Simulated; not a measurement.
Species: Og I. Configuration: [Rn] 5f14 6d10 7s2 7p6 (a chosen configuration; the ground configuration is not known).

Calculated with a radial shooting solver on a logarithmic mesh with Libxc functionals: scalar-relativistic Kohn-Sham, PBEsol, spin-unpolarised, spherical densities, point nucleus.

Energy parts (eV):
total: -1482490.67
kinetic: 2153786.70
electron-nucleus: -4128776.07
Hartree: 512890.61
exchange-correlation: -20391.90

Orbitals (lengths in bohr, moments of r in powers of bohr; <r^-3> diverges for s and p1/2; r(max) is where P^2 peaks; r(90%) holds 90 % of the orbital's charge):
orbital,occ.,eigenvalue (eV),<r^-3>,r(90%),r(max)
1s,2,-225988.9,-,0.0168,0.004351
2s,2,-47404.04,-,0.0583,0.03020
2p,6,-33516.02,151600,0.0640,0.02961
3s,2,-12865.08,-,0.143,0.08899
3p,6,-9201.091,40900,0.164,0.1007
3d,10,-7335.636,3265,0.157,0.08396
4s,2,-3789.264,-,0.295,0.1983
4p,6,-2612.274,12160,0.344,0.2292
4d,10,-1904.764,921.6,0.363,0.2325
4f,14,-1278.071,216.2,0.353,0.1949
5s,2,-1050.546,-,0.567,0.3929
5p,6,-654.4122,3627,0.675,0.4620
5d,10,-391.0070,247.6,0.768,0.5065
5f,14,-154.4372,45.63,0.909,0.5458
6s,2,-226.5747,-,1.11,0.7603
6p,6,-111.7689,842.4,1.41,0.9352
6d,10,-35.9606,41.28,1.89,1.148
7s,2,-28.6740,-,2.52,1.598
7p,6,-7.1266,93.98,3.98,2.266

The highest occupied level is 7p at -7.127 eV. Summed over all electrons, <r^2> = 97.39 bohr^2, which gives a Langevin (diamagnetic) susceptibility term of -77.1 x 10^-6 cm^3/mol. The density falls to 0.001 e/bohr^3 at r = 4.77 bohr.

Run time: the calculation behind this needed 0.21 s on one thread (processor not recorded).
